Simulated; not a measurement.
Species: HI, charge 0, singlet. HI (SMILES I).
B3LYP-D3(BJ)/def2-TZVP minimum from the program:
```
I
H 1 1.6155
```
Charge 0, spin multiplicity 1.

Wanted: atomisation energy (electronic, to ground-state atoms), in kcal/mol. UHF or UKS for unpaired electrons; spin-orbit terms are left out. Correlated methods leave the cores frozen (noble-gas shells, and filled d and f shells in the p block). Past Kr the def2 sets carry scalar-relativistic core potentials. CBS(X,Y): correlation extrapolated as X^-3, Hartree-Fock from the larger set. A bracket is a step between two methods taken in the basis named. Where a partner has so few electrons that a lower coupled-cluster level is exact, that level stands in. Spin-orbit terms, left out, reach several kcal/mol for Br and I, and more for heavier atoms.

CCSD(T)/CBS(def2-TZVPP,def2-QZVPP) + [CCSDT(Q) - CCSD(T)]/def2-QZVPP + [CCSDTQ - CCSDT(Q)]/def2-TZVPP gives 79.9 kcal/mol.

Problem. How far off this value is PBE/def2-TZVPD, in which direction, and what are the differences of these levels from it: B3LYP/def2-TZVPD, PBE0/def2-TZVPD, wB97M-V/def2-TZVPD, B2PLYP/def2-TZVPD, CCSD(T)/CBS(def2-TZVPP,def2-QZVPP)?

Solution. PBE gives 79.2 kcal/mol, 0.7 kcal/mol below it. Differences of the others: B3LYP/def2-TZVPD -1.4; PBE0/def2-TZVPD -2.2; wB97M-V/def2-TZVPD -2.1; B2PLYP/def2-TZVPD -2.9; CCSD(T)/CBS(def2-TZVPP,def2-QZVPP) -0.1 kcal/mol.
